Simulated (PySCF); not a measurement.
Can point charges reproduce the dipole moment of `C(#C[Si@@H](O)SC(C)C)[SiH3]`?

Coordinates (GFN2-xTB, Å) and charges (e) from the PBE0/pcSseg-1 density (PySCF):

```
atom       x       y       z  Mulliken      IAO  Hirshfeld  ESP-fitted
  C1  -2.214  -1.366   0.499   -0.1981  -0.4170    -0.1214     -0.5038
  C2  -1.457  -0.063   0.295   -0.5045  -0.1486    -0.0126     +0.4244
  C3  -2.144   1.107   0.978   -0.1922  -0.4166    -0.1250     -0.5717
  S4  -1.335   0.258  -1.516   -0.2804  -0.2397    -0.1027     -0.4507
 Si5   0.455   1.453  -1.609   +0.9218  +1.0867    +0.4029     +0.7589
  O6   0.830   1.682  -3.167   -0.5330  -0.7777    -0.2972     -0.6625
  C7   1.727   0.484  -0.674   -0.2772  -0.3460    -0.1491     -0.3143
  C8   2.472  -0.225  -0.032   -0.3154  -0.3003    -0.1361     -0.1403
 Si9   3.621  -1.318   0.921   +0.5282  +0.6328    +0.3473     +0.4258
 H10  -2.289  -1.590   1.561   +0.1201  +0.1437    +0.0457     +0.1263
 H11  -3.216  -1.288   0.083   +0.1195  +0.1437    +0.0400     +0.1760
 H12  -1.698  -2.184   0.003   +0.1289  +0.1512    +0.0397     +0.1224
 H13  -0.432  -0.169   0.658   +0.1818  +0.1449    +0.0294     +0.0259
 H14  -1.576   2.025   0.840   +0.1253  +0.1421    +0.0383     +0.1248
 H15  -2.234   0.914   2.046   +0.1152  +0.1403    +0.0427     +0.1545
 H16  -3.140   1.250   0.564   +0.1207  +0.1462    +0.0381     +0.1565
 H17   0.270   2.796  -1.086   -0.0780  -0.1409    -0.0707     -0.0824
 H18   0.661   1.016  -3.828   +0.2534  +0.3748    +0.1836     +0.4551
 H19   4.103  -2.363   0.015   -0.0769  -0.1054    -0.0636     -0.0751
 H20   4.728  -0.499   1.420   -0.0770  -0.1058    -0.0636     -0.0707
 H21   2.858  -1.903   2.028   -0.0822  -0.1084    -0.0657     -0.0789
```

Question: Form Σ q r in debye for every column and set it beside the full dipole.

Answer: The full density gives (0.40, -1.41, 1.45) D, 2.06 D in size; dipole vectors point from the negative to the positive end.

```
    scheme    μx     μy    μz  size (D)  share of the full size (%)  angle to the full dipole (°)
  Mulliken  0.16  -0.15  2.12      2.13                         103                            40
       IAO  0.07  -1.36  1.98      2.40                         116                            14
 Hirshfeld  0.27  -0.81  0.34      0.92                          45                            23
ESP-fitted  0.36  -1.43  1.48      2.08                         101                             1
```

Question: Which set comes closest?

Answer: Length of the difference vector: ESP-fitted 0.05 D, IAO 0.63 D, Hirshfeld 1.26 D, Mulliken 1.45 D. Closest: ESP-fitted. The schemes that divide the density aren't constrained to reproduce the dipole.

Question: What is left for the Hirshfeld atoms' own dipoles?

Answer: The Hirshfeld atoms' densities add up to the full density, so μ = Σ q r + Σ (atomic dipoles). The atomic dipoles sum to (0.40, -1.41, 1.45) − (0.27, -0.81, 0.34) = (0.13, -0.60, 1.11) D, 1.26 D in size.

Question: With the origin at the mean of the coordinates, (0.000, 0.001, 0.000) Å, which are the largest single terms, by size, of the ESP-fitted dipole along the direction of the full one?

Answer: O6 +10.23, Si5 -7.42, H18 -7.12, Si9 +4.61, S4 +3.25 D; all 21 atoms together +2.08 D. The single terms depend on the origin, their sum doesn't.

Question: Give the size of the full dipole in other units.

Answer: 2.06 D = 0.810 au = 0.429 e·Å = 6.87 × 10⁻³⁰ C·m.

Isolated species at its GFN2-xTB geometry (one conformer only).

Shape of the structure used: `[CH3:1][CH:2]([CH3:3])[S:4][Si@H:5]([OH:6])[C:7]#[C:8][SiH3:9]`: C1–C2–S4–Si5 -154°, C2–S4–Si5–O6 173°, H–O6–Si5–S4 -34°.

The PBE0/pcSseg-1 NMR shielding run behind this (21 atoms in its input) took 2 min on one thread of Arm Neoverse N1, with a peak memory of 1.1 GiB. The host was shared with other jobs.
